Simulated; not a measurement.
Reactions of CH6SSeSi (`C[SiH](S)[SeH]`).

Calculated with an electronic-structure code (gas phase, PBE0-D4/def2-TZVP geometries, no zero-point term in ΔE). CCSD(T)/CBS is the MP2 limit (def2-TZVPP, def2-QZVPP) plus CCSD(T) − MP2 in def2-TZVPP, frozen cores. This one scheme is used for every species, atoms too. DFT in def2-TZVPP. No spin–orbit coupling; open shells (•) take unrestricted orbitals. Spin–orbit coupling would lower the free atoms: a little for C, S, Si; clearly for Se. For Se outer-core shells are correlated without core-valence functions, so the limit isn't a true one: a few kJ/mol of doubt a bond, and 10 to 20 or more in all where bonds break to atoms. Scalar relativity is left out up to krypton. Each species was taken in one conformer, which may not be the lowest.

```csv
reaction,r2SCAN-D4 (eV),MP2/CBS(def2) (eV),PBE0-D4 (eV)
`C[SiH](S)[SeH]` + CH₃OH → `CO[SiH](C)S` + H₂Se,-0.43,-0.34,-0.33
`C[SiH](S)[SeH]` + `CO[Si](C)(O)F` → `CO[Si](C)(F)[SeH]` + `C[SiH](O)S`,0.17,0.19,0.19
`C[SiH](S)[SeH]` → C• + 6 H• + S• + Se• + Si•,33.91,34.06,33.72
`C[SiH](S)[SeH]` → `S[SiH2]C[SeH]`,1.30,1.30,1.29
`C[SiH](S)[SeH]` → `[SH]`• + `C[SiH][SeH]`•,3.80,4.24,3.89
`C[SiH](S)[SeH]` + `[OH][AlH][CH2]F` → `C[O][AlH][CH2]F` + `S[SiH2][SeH]`,1.14,1.27,1.13
`C[SiH](S)[SeH]` + `CO[SiH2][AlH2]` → `CO[SiH2][AlH][CH3]` + `S[SiH2][SeH]`,0.07,0.12,0.09
`C[SiH](S)[SeH]` → `C[SeH]` + `[SiH]S`,3.06,3.19,3.01
`C[SiH](S)[SeH]` → `C[Si]S` + H₂Se,2.54,2.68,2.52
`C[SiH](S)[SeH]` + `[SiH3]Cl` → `C[SiH](S)[SiH2]Cl` + H₂Se,0.62,0.78,0.58
```

(1) Give the CCSD(T)/CBS values in the same order. (Estimate.)

Largest T1 diagnostic: 0.016, for `[SiH]S`.

## Answers

(1) The program gave: -0.39, 0.19, 33.89, 1.25, 4.03, 1.17, 0.10, 2.95, 2.46, 0.68 eV.

Wall times of runs on species here (2 to 14 atoms): PBE0-D4/def2-TZVPP single point (20 runs), 0.56 to 8 s each on 2 to 4 threads, plus one NVIDIA H100 GPU for 3 of the runs; PBE0-D4/def2-TZVP vibrational analysis (12 runs), 3.9 s to 3.5 min each on 2 to 4 threads. They ran on various AMD EPYC and Arm Neoverse processors (where recorded). Some hosts and some GPUs were shared with other jobs. The program was a development build.
